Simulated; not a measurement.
The radium ion Ra+, configuration [Rn] 5f0.5 7s0.5 (fractional occupations, a model configuration). Method: Dirac Kohn-Sham, PBEsol, spin-unpolarised, spherical densities, finite nucleus; open shells fill j = l - 1/2 first; Fermi nuclear charge, rms radius 5.7211 fm; computed with a radial shooting solver on a logarithmic mesh with Libxc functionals.

Normalised radial functions P(r) = r R(r) (large component), r in bohr:

```
   r/bohr * 6p3/2 (the largest magnitude, 0.787, reaches the edge; | marks zero)
 0.001828                             *
 0.002559                             *
  0.00358                             *
  0.00497                             |*
 0.006955                             |*
 0.009733                             | *
  0.01362                             | *
  0.01891                             |  *
  0.02646                             |   *
  0.03702                             |    *
   0.0518                             |  *
  0.07191                            *|
   0.1006                       *     |
   0.1408                       *     |
   0.1971                             | *
   0.2735                             |        *
   0.3828                             |    *
   0.5357                    *        |
   0.7496                *            |
    1.041                             | *
    1.456                             |                     *
    2.038                             |                          *
    2.851                             |                 *
    3.958                             |      *
    5.539                             | *
     7.75                             *
    10.85                             *
    15.06                             *
    21.07                             *
```

6p3/2: eigenvalue -20.342 eV, 4 radial nodes at r = 0.0658, 0.186, 0.431, 1.01 bohr, <r> = 2.17 bohr, 90 % of the charge inside 3.15 bohr.

Run time: the run behind this needed 0.24 s of wall time on one thread (processor not recorded).
